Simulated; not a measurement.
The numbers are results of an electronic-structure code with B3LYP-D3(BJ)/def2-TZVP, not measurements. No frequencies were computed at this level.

Input:
```yaml
crystal:
  periodic: [false, false, false]
  atoms:
    - { symbol: O, position_ang: [-1.831339, -0.055884, -0.062941] }
    - { symbol: In, position_ang: [0.005939, 0.520547, 0.056078] }
    - { symbol: O, position_ang: [1.085186, -0.801939, -0.875054] }
    - { symbol: H, position_ang: [-1.830611, -0.879711, -0.556239] }
    - { symbol: H, position_ang: [0.538502, 1.910645, 0.826312] }
    - { symbol: H, position_ang: [2.032317, -0.69366, -0.923927] }
basis:
  gaussian: { orbitals: def2-tzvp }
hamiltonian:
  xc: b3lyp
  dispersion: d3bj
relax:
  max_steps: 150
```

Output:

```
Functional definition: B3LYP
899 factors; their error is unknown
mean field evaluation 1: about -9307.8087 eV, gradient 9.0e1 eV
mean field evaluation 2: about -9233.4286 eV, gradient 2.0e2 eV
mean field evaluation 4: about -9320.9989 eV, gradient 5.9e0 eV
mean field evaluation 8: about -9321.0636 eV, gradient 3.8e-2 eV
mean field evaluation 16: about -9321.1031 eV, gradient 5.9e-5 eV
mean field -9321.10312165 eV, -342.5442216501 hartree, gradient 5.9e-5 eV, S^2 0.000000; 0 other end points of the search recorded, 0 dependent functions left out
reference -9321.10337920 eV, -342.5442311148 hartree; 20, 20 occupied and 110, 110 virtual orbitals, 899 factors
relax step   1: F+E_penalty+E_count = -9321.24224085 eV  Δ(F+E_penalty+E_count) = +0.000e0 eV  max|allowed force component| = 1.180e0 eV/Å  Δτ_max = 0.0000 Å  (28 SCF iters, accepted)
these checks for a lower state are left out or cut short: starts, cluster_reference, orbital_swaps, neighbouring_geometries, increment
899 factors; their error is unknown
mean field -9321.19174892 eV, -342.5474786423 hartree, gradient 2.5e-5 eV, S^2 0.000000; 0 other end points of the search recorded, 0 dependent functions left out
reference -9321.19200762 eV, -342.5474881491 hartree; 20, 20 occupied and 110, 110 virtual orbitals, 899 factors
relax step   2: F+E_penalty+E_count = -9321.32918653 eV  Δ(F+E_penalty+E_count) = -8.695e-2 eV  max|allowed force component| = 2.394e-1 eV/Å  Δτ_max = 0.0727 Å  (32 SCF iters, accepted)
these checks for a lower state are left out or cut short: starts, cluster_reference, orbital_swaps, neighbouring_geometries, increment
899 factors; their error is unknown
mean field -9321.19671546 eV, -342.5476611590 hartree, gradient 2.2e-5 eV, S^2 0.000000; 0 other end points of the search recorded, 0 dependent functions left out
reference -9321.19697393 eV, -342.5476706579 hartree; 20, 20 occupied and 110, 110 virtual orbitals, 899 factors
relax step   3: F+E_penalty+E_count = -9321.33403213 eV  Δ(F+E_penalty+E_count) = -4.846e-3 eV  max|allowed force component| = 7.713e-2 eV/Å  Δτ_max = 0.0173 Å  (32 SCF iters, accepted)
these checks for a lower state are left out or cut short: starts, cluster_reference, orbital_swaps, neighbouring_geometries, increment
899 factors; their error is unknown
mean field evaluation 32: about -9321.1589 eV, gradient 9.4e-3 eV
mean field -9321.19811951 eV, -342.5477127568 hartree, gradient 2.3e-5 eV, S^2 0.000000; 0 other end points of the search recorded, 0 dependent functions left out
reference -9321.19837791 eV, -342.5477222529 hartree; 20, 20 occupied and 110, 110 virtual orbitals, 899 factors
relax step   4: F+E_penalty+E_count = -9321.33527442 eV  Δ(F+E_penalty+E_count) = -1.242e-3 eV  max|allowed force component| = 1.122e-1 eV/Å  Δτ_max = 0.0294 Å  (32 SCF iters, accepted)
these checks for a lower state are left out or cut short: starts, cluster_reference, orbital_swaps, neighbouring_geometries, increment
899 factors; their error is unknown
mean field -9321.19823947 eV, -342.5477171654 hartree, gradient 2.2e-5 eV, S^2 0.000000; 0 other end points of the search recorded, 0 dependent functions left out
reference -9321.19849786 eV, -342.5477266612 hartree; 20, 20 occupied and 110, 110 virtual orbitals, 899 factors
relax step   5: F+E_penalty+E_count = -9321.33545108 eV  Δ(F+E_penalty+E_count) = -1.767e-4 eV  max|allowed force component| = 1.222e-2 eV/Å  Δτ_max = 0.0041 Å  (34 SCF iters, accepted)
these checks for a lower state are left out or cut short: starts, cluster_reference, orbital_swaps, neighbouring_geometries, increment
899 factors; their error is unknown
mean field -9321.19826813 eV, -342.5477182188 hartree, gradient 2.2e-5 eV, S^2 0.000000; 0 other end points of the search recorded, 0 dependent functions left out
reference -9321.19852655 eV, -342.5477277155 hartree; 20, 20 occupied and 110, 110 virtual orbitals, 899 factors
relax step   6: F+E_penalty+E_count = -9321.33546221 eV  Δ(F+E_penalty+E_count) = -1.114e-5 eV  max|allowed force component| = 3.560e-3 eV/Å  Δτ_max = 0.0016 Å  (33 SCF iters, accepted)
899 factors; their error is unknown
mean field evaluation 64: about -9321.1554 eV, gradient 1.5e0 eV
mean field -9321.19826813 eV, -342.5477182188 hartree, gradient 2.2e-5 eV, S^2 0.000000; 1 other end points of the search recorded, 0 dependent functions left out
reference -9321.19852655 eV, -342.5477277155 hartree; 20, 20 occupied and 110, 110 virtual orbitals, 899 factors
Total energy: -9321.33572063 eV, -342.5527695049 hartree
Atom 0 at    -1.859649    -0.067439    -0.065522 Å, force     0.000995    -0.000029    -0.000201 eV/Å
Atom 1 at     0.033356     0.529472     0.058211 Å, force     0.000112    -0.000676    -0.000283 eV/Å
Atom 2 at     1.126658    -0.842904    -0.902842 Å, force     0.001934    -0.000516    -0.000495 eV/Å
Atom 3 at    -1.930101    -0.895212    -0.554515 Å, force    -0.000340    -0.000710    -0.000392 eV/Å
Atom 4 at     0.557176     1.941003     0.841980 Å, force     0.000860     0.001400     0.000689 eV/Å
Atom 5 at     2.072555    -0.664921    -0.913084 Å, force    -0.003560     0.000532     0.000682 eV/Å
Dipole moment:     0.431969     0.233554     0.086823 e Å
```

Cost: roughly 40 core-seconds.
